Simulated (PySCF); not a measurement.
**NQR parameters of SMILES [O+]#[C-]->[Mo](<-[C-]#[O+])(<-[C-]#[O+])(<-[C-]#[O+])(<-[C-]#[O+])<-[C-]#[O+], C₆MoO₆**

Bonds: Mo1-C2 1.980 Å, Mo1-C4 1.980 Å, Mo1-C6 1.980 Å, Mo1-C8 1.980 Å, Mo1-C10 1.980 Å, Mo1-C12 1.980 Å, C2-O3 1.135 Å, C4-O5 1.135 Å, C6-O7 1.135 Å, C8-O9 1.135 Å, C10-O11 1.135 Å, C12-O13 1.135 Å.

Method: field gradients with picture change at PBE0/x2c-SVPall-2c (x2c-SVPall-2c with s functions decontracted on Mo), 2c X2C, spin–orbit coupling included (SNSO), IEF-PCM water, finite nuclei, structure from GFN2-xTB; PySCF 2.14 with density-fitted X2C routines. The geometry comes from tight binding, so the shape of the complex may be an artefact.

Quadrupole moments (barn): 17O -0.02558.

**Question.** Give Vzz, the asymmetry η and eQq/h.

**Answer.** 
| nucleus | atoms | Vzz (au) | η | eQq/h (MHz) |
| --- | --- | --- | --- | --- |
| 17O | O3/O5/O7/O9/O11/O13 | -0.153 | 0.00 | 0.92 |

Cost: the PySCF run behind this (13 atoms in its input) took 7.2 min of wall time on one thread of Arm Neoverse V2, with a peak memory of 1.9 GiB. The host was shared with other jobs, which can slow a run.
